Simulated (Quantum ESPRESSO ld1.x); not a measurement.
ld1.x (Quantum ESPRESSO 7.5) input

```
 &input
    zed=99.0,
    iswitch=1,
    rel=1,
    dft='REVPBE',
    config='[Hg] 5f10 6p5 7s1 6d0 7p0 6f0',
    prefix='ld1',
    max_out_wfc=37,
    file_charge='ld1.rho',
 /
```

Command: `OMP_NUM_THREADS=1 ld1.x < ld1.in > ld1.out`

It prints:

```
     Program LD1 v.7.5 starts

     --------------------------- All-electron run ----------------------------

     scalar relativistic calculation

     atomic number is 99.00
     dft =REVPBE   lsd =0 sic =0 latt =0  beta=0.20 tr2=1.0E-14
     Exchange-correlation= REVPBE
                           (   1   4   4   4   0   0   0)
     mesh =2151 r(mesh) =  99.97100 a.u. xmin = -8.00 dx = 0.00800
     1 Ry =  13.60569312 eV, c = 137.03599908

     n l     nl                  e(Ry)          e(Ha)          e(eV)
     1 0     1S 1( 2.00)    -10246.7782     -5123.3891   -139414.5203
     2 0     2S 1( 2.00)     -1973.8542      -986.9271    -26855.6540
     2 1     2P 1( 6.00)     -1590.2107      -795.1054    -21635.9193
     3 0     3S 1( 2.00)      -511.6403      -255.8202     -6961.2211
     3 1     3P 1( 6.00)      -407.0724      -203.5362     -5538.5026
     4 0     4S 1( 2.00)      -137.6288       -68.8144     -1872.5355
     4 1     4P 1( 6.00)      -103.6286       -51.8143     -1409.9389
     3 2     3D 1(10.00)      -327.3308      -163.6654     -4453.5622
     5 0     5S 1( 2.00)       -33.4423       -16.7211      -455.0052
     5 1     5P 1( 6.00)       -22.5949       -11.2975      -307.4199
     4 2     4D 1(10.00)       -73.2519       -36.6260      -996.6434
     6 0     6S 1( 2.00)        -6.7311        -3.3655       -91.5810
     5 2     5D 1(10.00)       -12.2476        -6.1238      -166.6375
     4 3     4F 1(14.00)       -42.3359       -21.1679      -576.0091
     5 3     5F 1(10.00)        -2.8222        -1.4111       -38.3975
     6 1     6P 1( 5.00)        -4.1202        -2.0601       -56.0584
     7 0     7S 1( 1.00)        -1.9071        -0.9535       -25.9469
     6 2     6D 1( 0.00)        -1.9072        -0.9536       -25.9492
     7 1     7P 1( 0.00)        -1.3547        -0.6773       -18.4315
     6 3     6F 1( 0.00)        -0.7484        -0.3742       -10.1829

     final scf error:  6.2E-15 reached in  32 iterations

     Etot =  -67657.915189 Ry,  -33828.957595 Ha, -920532.831409 eV

     Ekin =   82664.375074 Ry,   41332.187537 Ha, 1124706.119464 eV
     Encl = -173899.865929 Ry,  -86949.932964 Ha,-2366028.209956 eV
     Eh   =   24657.462682 Ry,   12328.731341 Ha,  335481.870449 eV
     Exc  =   -1079.887017 Ry,    -539.943509 Ha,  -14692.611366 eV

     normalization and overlap integrals

     s(1S/1S) =  1.000000  <r> =   0.0122  <r2> =    0.0002  r(max) =   0.0070
     s(1S/2S) = -0.065558
     s(1S/3S) = -0.028450
     s(1S/4S) = -0.014592
     s(1S/5S) = -0.007566
     s(1S/6S) = -0.003433
     s(1S/7S) = -0.001419
     s(2S/2S) =  1.000000  <r> =   0.0510  <r2> =    0.0031  r(max) =   0.0430
     s(2S/3S) = -0.019047
     s(2S/4S) = -0.009277
     s(2S/5S) = -0.004749
     s(2S/6S) = -0.002148
     s(2S/7S) = -0.000887
     s(2P/2P) =  1.000000  <r> =   0.0487  <r2> =    0.0029  r(max) =   0.0375
     s(2P/3P) = -0.013953
     s(2P/4P) = -0.006506
     s(2P/5P) = -0.003198
     s(2P/6P) = -0.001289
     s(2P/7P) = -0.000532
     s(3S/3S) =  1.000000  <r> =   0.1320  <r2> =    0.0200  r(max) =   0.1216
     s(3S/4S) = -0.006952
     s(3S/5S) = -0.003409
     s(3S/6S) = -0.001528
     s(3S/7S) = -0.000630
     s(3P/3P) =  1.000000  <r> =   0.1382  <r2> =    0.0222  r(max) =   0.1265
     s(3P/4P) = -0.005599
     s(3P/5P) = -0.002636
     s(3P/6P) = -0.001053
     s(3P/7P) = -0.000434
     s(4S/4S) =  1.000000  <r> =   0.2837  <r2> =    0.0908  r(max) =   0.2706
     s(4S/5S) = -0.002538
     s(4S/6S) = -0.001104
     s(4S/7S) = -0.000453
     s(4P/4P) =  1.000000  <r> =   0.3093  <r2> =    0.1086  r(max) =   0.2931
     s(4P/5P) = -0.002016
     s(4P/6P) = -0.000784
     s(4P/7P) = -0.000322
     s(3D/3D) =  1.000000  <r> =   0.1262  <r2> =    0.0186  r(max) =   0.1044
     s(3D/4D) = -0.004111
     s(3D/5D) = -0.001733
     s(3D/6D) = -0.000521
     s(5S/5S) =  1.000000  <r> =   0.5772  <r2> =    0.3722  r(max) =   0.5515
     s(5S/6S) = -0.000761
     s(5S/7S) = -0.000307
     s(5P/5P) =  1.000000  <r> =   0.6547  <r2> =    0.4809  r(max) =   0.6169
     s(5P/6P) = -0.000531
     s(5P/7P) = -0.000215
     s(4D/4D) =  1.000000  <r> =   0.3197  <r2> =    0.1174  r(max) =   0.2955
     s(4D/5D) = -0.001491
     s(4D/6D) = -0.000438
     s(6S/6S) =  1.000000  <r> =   1.2534  <r2> =    1.7520  r(max) =   1.1513
     s(6S/7S) = -0.000173
     s(5D/5D) =  1.000000  <r> =   0.7563  <r2> =    0.6492  r(max) =   0.6900
     s(5D/6D) = -0.000289
     s(4F/4F) =  1.000000  <r> =   0.3100  <r2> =    0.1117  r(max) =   0.2538
     s(4F/5F) = -0.000809
     s(4F/6F) = -0.000149
     s(5F/5F) =  1.000000  <r> =   1.0741  <r2> =    1.3844  r(max) =   0.8427
     s(5F/6F) = -0.000089
     s(6P/6P) =  1.000000  <r> =   1.5500  <r2> =    2.6911  r(max) =   1.3950
     s(6P/7P) = -0.000110
     s(7S/7S) =  1.000000  <r> =   2.9004  <r2> =    9.3400  r(max) =   2.6668
     s(6D/6D) =  1.000000  <r> =   2.2390  <r2> =    5.6941  r(max) =   1.8906
     s(7P/7P) =  1.000000  <r> =   3.6672  <r2> =   14.9203  r(max) =   3.3902
     s(6F/6F) =  1.000000  <r> =   4.6196  <r2> =   23.8946  r(max) =   4.1408

     ------------------------ End of All-electron run ------------------------
```

Run on one thread of a shared host, so times are rough (Intel(R) Xeon(R) Processor @ 2.60GHz): 0.84 s of CPU time, 0.86 s wall, 32 iterations on 2151 mesh points.
